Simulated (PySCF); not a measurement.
A PySCF script (with the pyscf-properties extension) for the NMR shieldings of SMILES C=[C]([GaH2])OCB(C)C, C₅H₁₂BGaO, on a GFN2-xTB geometry:

```python
import basis_set_exchange as bse
import numpy as np
from pyscf import gto, dft
from pyscf.prop import nmr

atoms = """
C     2.491488    0.098599   -1.948248
C     2.113938   -0.460901   -0.808046
Ga    2.683328   -1.666843    0.677009
O     0.902782   -0.328837   -0.168238
C    -0.134704    0.472222   -0.734849
B    -1.456277    0.448098    0.146014
C    -2.705805    1.275472   -0.333488
C    -1.463492   -0.392379    1.468758
H     3.477696   -0.101071   -2.333900
H     1.869460    0.758924   -2.535697
H     4.094879   -2.398644    0.848733
H     1.625040   -1.918197    1.800174
H    -0.340848    0.111323   -1.753059
H     0.234203    1.502688   -0.846063
H    -2.843900    2.135341    0.321923
H    -3.625129    0.698430   -0.255206
H    -2.630947    1.654389   -1.349746
H    -0.615593   -0.121311    2.098477
H    -2.371119   -0.310107    2.060370
H    -1.310149   -1.446518    1.232350
"""
names = dict.fromkeys(["C", "Ga", "O", "B", "H"], "pcSseg-1")
basis = {el: gto.basis.parse(bse.get_basis(n, elements=[el], fmt="nwchem")) for el, n in names.items()}
mol = gto.M(atom=atoms, basis=basis, charge=0, verbose=0)
mf = dft.RKS(mol, xc="PBE0")
mf.grids.level = 2
mf.grids.alignment = dft.numint.BLKSIZE   # the property module wants whole blocks of grid points
mf.conv_tol = 1e-9
mf.kernel()

calc = nmr.RKS(mf)   # GIAO
C = mf.mo_coeff
Co = C[:, mf.mo_occ > 0]
resp = mf.gen_response(singlet=True, hermi=2)
def vind(x):   # induced exchange potential for any number of trial vectors
    d = np.einsum("pi,xij,qj->xpq", C, 2 * x.reshape(-1, C.shape[1], Co.shape[1]), Co, optimize=True)
    return np.einsum("xpq,pi,qj->xij", resp(d - d.transpose(0, 2, 1)), C, Co, optimize=True).ravel()
mo1, _ = nmr.rhf.solve_mo1(calc, with_cphf=vind)
sigma = calc.kernel(mo1)
for i, s in enumerate(sigma):   # ppm
    print("%2d %-2s %9.2f" % (i, mol.atom_pure_symbol(i), np.trace(s) / 3))
```

Task: Give the expected output.

Result: 
```
 0 C      92.66
 1 C       1.91
 2 Ga   1197.97
 3 O     164.22
 4 C     116.35
 5 B      11.60
 6 C     175.38
 7 C     172.03
 8 H      26.84
 9 H      26.71
10 H      24.85
11 H      24.97
12 H      27.83
13 H      27.81
14 H      30.95
15 H      30.64
16 H      30.84
17 H      30.23
18 H      30.61
19 H      30.49
```

These numbers come from an equivalent density-fitted implementation of the same equations, which agrees with the script to about 0.01 ppm for H and up to a few tenths of a ppm for heavy atoms, so last digits may differ.

Relativistic effects, spin–orbit coupling among them, are left out; they matter for Ga and for the light atoms bonded to it.

Size and cost of the density-fitted run: 220 basis functions, 90 s wall time on 1 thread of an Arm Neoverse N1, shared host; peak memory 0.93 GiB.
